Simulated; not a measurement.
Ionisation ladder of indium, from In to In2+. Each ion is in the ground configuration listed by NIST, and IE = E(next ion) - E(this ion). Method: Dirac Kohn-Sham, PBE, spin-unpolarised, spherical densities, point nucleus; open shells fill j = l - 1/2 first; computed with a radial shooting solver on a logarithmic mesh with Libxc functionals.

species      configuration  E (hartree)  IE, Delta-SCF (eV)  -e(HOMO) (eV)   HOMO  <r> HOMO (bohr)  IE, NIST (eV)  kind  error (eV)
In       [Kr] 4d10 5s2 5p1  -5883.22178               5.572          2.641  5p1/2             3.64          5.786  exp.      -0.214
In+          [Kr] 4d10 5s2  -5883.01701              19.236         14.923  5s1/2             2.48         18.870  exp.      +0.365
In2+         [Kr] 4d10 5s1  -5882.31012              28.320         23.668  5s1/2             2.34         28.044  exp.      +0.276

Reference values: NIST Atomic Spectra Database (measured). The ionisation energy per charge of the ion left behind rises most, in proportion, at In+ ([Kr] 4d10 5s2), from 5.572 to 9.618 eV. Against the entries that are not theoretical the mean signed error is -0.3 % and the largest -3.7 %. Spin polarisation and multiplet splitting are left out, so open shells lie too high by an amount that depends on their filling.

Beside tabulated values, note that spin-unpolarised runs miss the spin-polarisation part of the exchange energy of open shells.

Time and hardware: 4 timed runs behind this needed 0.13 to 3.7 s of wall time each, on one thread (processor not recorded).
